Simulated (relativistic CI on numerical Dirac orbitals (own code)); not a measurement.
**Electric-dipole transitions in Th XIV**

Computed by Dirac-Coulomb-Breit CI, orbitals from a KLI potential per configuration, model QED (radiative potential, 1s self-energy scaled to tabulated hydrogen-like ionisation energies), unscaled Slater integrals (own radial code, finite nucleus).

CI space (outside the closed core [Kr] 4d10 4f14): 5s2.5p6.5d9, 5s2.5p6.5d8.5f, 5s2.5p5.5d10, 5s2.5p6.5d8.6s, 5s2.5p6.5d8.6p, 5s2.5p6.5d8.5g, 5s.5p6.5d10, 5s2.5p6.5d7.6s.6p, 5s2.5p5.5d9.5f, 5s2.5p6.5d7.5f.6s, 5s2.5p6.5d8.6d, 5s2.5p6.5d8.7s, 5s2.5p5.5d9.5g, 5s2.5p6.5d8.7p, 5s2.5p5.5d9.6s, 5s2.5p6.5d8.6f, 5s.5p6.5d9.5f, 5s2.5p6.5d7.5g.6p, 5s2.5p6.5d8.8p, 5s2.5p6.5d8.7f, 5s2.5p6.5d8.8f, 5s2.5p5.5d9.6d, 5s2.5p5.5d9.7s, 5s.5p6.5d8.6s.6p, 5s2.5p6.5d7.6s2, 5s2.5p6.5d6.5f.6s2, 5s2.5p6.5d6.6s2.6p, 5s2.5p6.5d6.5g.6s2. Double excitations out of closed p, d and f shells are left out; levels of such configurations are missing from the list, as are those of other unlisted configurations, and high levels can miss mixing partners.

| λ vac (nm) | Lower | Upper | A (s⁻¹) | E lower (eV) | E upper (eV) |
| --- | --- | --- | --- | --- | --- |
| 7.6503 | 5s2.5p6.5d9 2D_5/2 [1] | 5s2.5p5.5d9.6s 2F°_7/2 [271] | 2.27e+11 | 0.000 | 162.065 |
| 8.3801 | 5s2.5p6.5d9 2D_3/2 [2] | 5s2.5p5.5d10 2P°_1/2 [234] | 2.41e+12 | 7.348 | 155.299 |
| 9.7456 | 5s2.5p6.5d9 2D_5/2 [1] | 5s2.5p6.5d8.5f 2P°_3/2 [143] | 3.11e+12 | 0.000 | 127.220 |
| 9.8770 | 5s2.5p6.5d9 2D_5/2 [1] | 5s2.5p6.5d8.5f 2F°_7/2 [142] | 3.14e+12 | 0.000 | 125.528 |
| 9.8928 | 5s2.5p6.5d9 2D_3/2 [2] | 5s2.5p6.5d8.5f 2F°_5/2 [145] | 3.12e+12 | 7.348 | 132.675 |
| 9.9378 | 5s2.5p6.5d9 2D_5/2 [1] | 5s2.5p6.5d8.5f 2D°_5/2 [141] | 3.08e+12 | 0.000 | 124.760 |
| 9.9906 | 5s2.5p6.5d9 2D_3/2 [2] | 5s2.5p6.5d8.5f 2D°_3/2 [144] | 3.03e+12 | 7.348 | 131.449 |
| 11.107 | 5s2.5p6.5d9 2D_3/2 [2] | 5s2.5p6.5d8.5f 2P°_1/2 [138] | 1.02e+12 | 7.348 | 118.972 |
| 11.972 | 5s2.5p6.5d8.6s 4F_9/2 [3] | 5s2.5p6.5d7.6s.6p 4D°_7/2 [377] | 7.64e+10 | 65.220 | 168.784 |
| 12.044 | 5s2.5p6.5d9 2D_3/2 [2] | 5s2.5p6.5d8.6p 2F°_5/2 [117] | 8.45e+10 | 7.348 | 110.290 |
| 12.117 | 5s2.5p6.5d9 2D_5/2 [1] | 5s2.5p6.5d8.5f 4F°_5/2 [63] | 6.71e+10 | 0.000 | 102.321 |
| 12.223 | 5s2.5p6.5d9 2D_5/2 [1] | 5s2.5p6.5d8.5f 4G°_7/2 [59] | 4.81e+10 | 0.000 | 101.432 |
| 26.248 | 5s2.5p6.5d8.6p 2G°_9/2 [20] | 5s2.5p6.5d8.6d 2G_9/2 [150] | 2.87e+10 | 86.779 | 134.015 |
| 26.298 | 5s2.5p6.5d8.6p 2F°_5/2 [22] | 5s2.5p6.5d8.6d 2G_7/2 [153] | 3.86e+10 | 88.318 | 135.464 |
| 26.340 | 5s2.5p6.5d8.6p 4G°_7/2 [24] | 5s2.5p6.5d8.6d 4H_9/2 [170] | 6.49e+10 | 93.359 | 140.430 |
| 26.353 | 5s2.5p6.5d8.6p 4D°_7/2 [18] | 5s2.5p6.5d8.6d 4D_7/2 [147] | 4.69e+10 | 86.240 | 133.286 |
| 26.470 | 5s2.5p6.5d8.6p 2H°_9/2 [34] | 5s2.5p6.5d8.6d 2I_11/2 [186] | 6.27e+10 | 96.304 | 143.144 |
| 26.549 | 5s2.5p6.5d8.6p 2G°_9/2 [20] | 5s2.5p6.5d8.6d 2H_11/2 [148] | 6.87e+10 | 86.779 | 133.480 |
| 26.588 | 5s2.5p6.5d8.6p 4D°_7/2 [18] | 5s2.5p6.5d8.6d 4P_5/2 [146] | 6.90e+10 | 86.240 | 132.871 |
| 34.373 | 5s2.5p6.5d8.6s 2G_9/2 [13] | 5s2.5p6.5d8.6p 2G°_9/2 [126] | 1.28e+10 | 75.945 | 112.015 |
| 34.793 | 5s2.5p6.5d8.6s 4F_9/2 [3] | 5s2.5p6.5d8.6p 4F°_9/2 [55] | 1.22e+10 | 65.220 | 100.855 |
| 34.850 | 5s2.5p6.5d8.6p 4G°_11/2 [49] | 5s2.5p6.5d8.6d 4H_13/2 [154] | 3.56e+10 | 99.916 | 135.493 |
| 35.272 | 5s2.5p6.5d8.6s 2D_5/2 [5] | 5s2.5p6.5d8.6p 2F°_7/2 [65] | 1.33e+10 | 67.484 | 102.635 |
| 35.735 | 5s2.5p6.5d8.6s 4F_9/2 [3] | 5s2.5p6.5d8.6p 4G°_11/2 [49] | 1.73e+10 | 65.220 | 99.916 |
| 35.795 | 5s2.5p6.5d8.6s 2G_9/2 [13] | 5s2.5p6.5d8.5f 2H°_11/2 [119] | 9.33e+09 | 75.945 | 110.582 |
| 35.992 | 5s2.5p6.5d8.6s 2F_5/2 [17] | 5s2.5p6.5d8.6p 2F°_7/2 [134] | 1.89e+10 | 81.430 | 115.878 |
| 36.047 | 5s2.5p6.5d8.6s 2F_7/2 [4] | 5s2.5p6.5d8.6p 2D°_5/2 [56] | 1.57e+10 | 66.619 | 101.014 |
| 36.084 | 5s2.5p6.5d8.6s 4F_7/2 [8] | 5s2.5p6.5d8.6p 4G°_9/2 [95] | 1.74e+10 | 72.651 | 107.011 |
| 36.215 | 5s2.5p6.5d8.6s 2F_7/2 [4] | 5s2.5p6.5d8.6p 4F°_9/2 [55] | 7.09e+09 | 66.619 | 100.855 |
| 36.362 | 5s2.5p6.5d8.6s 2F_7/2 [4] | 5s2.5p6.5d8.6p 2F°_7/2 [54] | 1.10e+10 | 66.619 | 100.716 |

Terms are leading LS components. Brackets give the number of a level in order of energy, since labels repeat. The list gives strong lines, with weight on those to low levels, without lines whose two gauges differ by over a factor of 2.5, among the lowest 400 of 4114 levels, so that lines to higher ones, which can be the strongest, are missing. Levels whose partners in the same complex of configurations lie outside the list can be far off, and so can their lines. Rates are taken at the computed energies, electric ones in the length gauge.

At this charge transitions that keep the count of f electrons are usually good to a few per cent. Terms inside the open d or f shell come out 10 to 20 % too wide with unscaled integrals. Levels and lines within the n = 5 or 6 shells can be off by up to 10 % or somewhat more, and those that change n by about 2 %, since core polarisation is missing. Levels that differ in their count of f electrons can be misplaced by several ten thousand cm⁻¹, since the correlation energy of f electrons is missing or only estimated; rates across such gaps can be off by orders of magnitude.

Q: From the table, what is the radiative lifetime of 5s2.5p6.5d8.6p 4F°_9/2?

A: The listed rates from this level add up to about 1.93e+10 s⁻¹, 99 % of its decay; with all channels τ = 5.14e-11 s.

LS names give the leading component of a level, which can be under half, so a name can repeat, a term be missing and a line seem to break the LS rules.

The run behind this took 8.9 s of wall time on one thread of Arm Neoverse N1. The host was shared, so the time is rough.
